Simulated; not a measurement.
Reactions of CH7FO3Si2 (`C[SiH](O)O[SiH](O)F`).

Gas-phase electronic energies from the program, PBE0-D4/def2-TZVP geometries. CCSD(T)/CBS is the MP2 limit (def2-TZVPP, def2-QZVPP) plus CCSD(T) − MP2 in def2-TZVPP, frozen cores. This one scheme is used for every species. DFT in def2-TZVPP. For Ge, Se outer-core shells are correlated without core-valence functions, which leaves a few kJ/mol of doubt a bond. Scalar relativity is left out up to krypton. Each species was taken in one conformer, which may not be the lowest.

```tsv
reaction	r2SCAN-D4 (kJ/mol)	HF/CBS(def2) (kJ/mol)	MP2/CBS(def2) (kJ/mol)	PBE0-D4 (kJ/mol)	CCSD(T)/CBS(def2) (kJ/mol)
`C[Si@H](O)O[Si@@H](O)F` + `BO` → `BO[SiH](O)F` + `C[SiH](O)O`	38	27	35	39	36
`C[Si@H](O)O[Si@@H](O)F` + `C[SeH]` → `C[Se][SiH](O)F` + `C[SiH](O)O`	76	100	72	69	77
`C[Si@H](O)O[Si@@H](O)F` + H₂ → `C[SiH2]O` + `O[SiH](O)F`	126	110	128	116	123
`C[Si@H](O)O[Si@@H](O)F` + `CN(C)[SiH2]O` → `CN([SiH2]O)[SiH](O)F` + `CO[SiH](C)O`	93	99	99	93	96
`C[Si@H](O)O[Si@@H](O)F` + H–F → `C[SiH](O)F` + `O[SiH](O)F`	-24	-34	-17	-19	-18
`C[Si@H](O)O[Si@@H](O)F` + `O[SiH](O)O` → `C[SiH](O)O[SiH](O)O` + `O[SiH](O)F`	0	-3	0	0	0
`C[Si@H](O)O[Si@@H](O)F` + `NC=O` → `C[SiH](O)C(N)=O` + `O[SiH](O)F`	139	164	144	135	142
`C[Si@H](O)O[Si@@H](O)F` + `O[SiH2]F` → `O[Si@H](F)[Si@H](O)F` + `C[SiH](O)O`	171	200	184	159	177
`C[Si@H](O)O[Si@@H](O)F` + `[OH][GeH2][OH]` → `C[SiH](O)[O][GeH2][OH]` + `O[SiH](O)F`	-1	1	-1	-1	-1
```

Largest T1 diagnostic: 0.016, for `NC=O`.

Wall times of runs on species here (2 to 15 atoms): PBE0-D4/def2-TZVPP single point (22 runs), 0.05 to 13 s each on 2 to 4 threads, plus one NVIDIA H100 GPU for 6 of the runs; PBE0-D4/def2-TZVP vibrational analysis (15 runs), 0.15 s to 4 min each on 2 to 4 threads. They ran on various AMD EPYC and Arm Neoverse processors (where recorded). Some hosts and some GPUs were shared with other jobs. The program was a development build.
